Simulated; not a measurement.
Caution: the highest occupied level lies above zero: the isolated polyanion is unbound against loss of an electron, or held by its Coulomb barrier alone, so the level follows the basis.

Species: [B9H9]2- (charge -2, multiplicity 1).

Give a relaxed geometry from PBE0-D3(BJ)/def2-SVPD.

the end point of this relaxation.
Z-matrix (Å, degrees):
```
B
H 1 1.2208
B 1 1.7141 2 119.91
H 3 1.2167 1 129.17 2 -7.70
B 1 1.7141 2 119.91 3 -148.04
H 5 1.2167 1 129.16 2 7.69
B 5 1.7141 6 129.17 1 -180.00
H 7 1.2208 5 119.91 6 7.70
B 3 1.7141 4 129.17 1 -95.24
H 9 1.2208 3 119.91 4 7.70
B 7 1.7141 8 119.91 5 148.04
H 11 1.2167 7 129.17 8 -7.70
B 3 1.7141 4 129.17 1 179.99
H 13 1.2208 3 119.91 4 -7.69
B 5 1.7141 6 129.17 1 95.23
H 15 1.2208 5 119.91 6 -7.69
B 3 1.7141 4 129.16 1 84.76
H 17 1.2208 3 119.91 4 7.69
```
